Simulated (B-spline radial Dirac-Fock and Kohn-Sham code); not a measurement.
**Md²⁺: N5-O23O23 lines in intermediate coupling**

System: mendelevium as Md²⁺, 1s2 2s2 2p6 3s2 3p6 3d10 4s2 4p6 4d10 4f14 5s2 5p6 5d10 5f13 6s2 6p6, inside a Watson sphere of charge -2 and radius 3 Å (a model of the Madelung potential; inside it an electron's potential energy is raised by 9.6 eV).

These are calculated numbers from a B-spline atomic structure program; the model is multi-electron Dirac-Fock with separately optimised hole states, Breit and Lamb-shift corrections added in first order. The two-hole levels come from diagonalising the Coulomb interaction among the jj configurations; intensities are independent-particle Coulomb rates. Kinetic energies are from the vacuum level. Correlation and solid-state effects are left out. Open outer shells are spectators and are not coupled to the holes.

```csv
kinetic energy (eV),J,leading jj holes (weight),leading LS term (weight)
226.4,0,O2O2 (1.00),³P0 (0.64)
330.2,2,O2O3 (1.00),¹D2 (0.69)
333.3,1,O2O3 (1.00),³P1 (1.00)
428.1,0,O3O3 (1.00),¹S0 (0.64)
434.4,2,O3O3 (1.00),³P2 (0.69)
```

The intensity is shared as follows: 330.2 eV 68.7 %, 434.4 eV 18.8 %, 226.4 eV 7.5 %, 333.3 eV 2.9 %, 428.1 eV 2.0 %.

The strongest line, by its leading LS label ¹D2, lies at 330.2 eV. The mean weight of the leading component is 1.00 in jj and 0.73 in LS coupling, so jj labels describe these levels better.
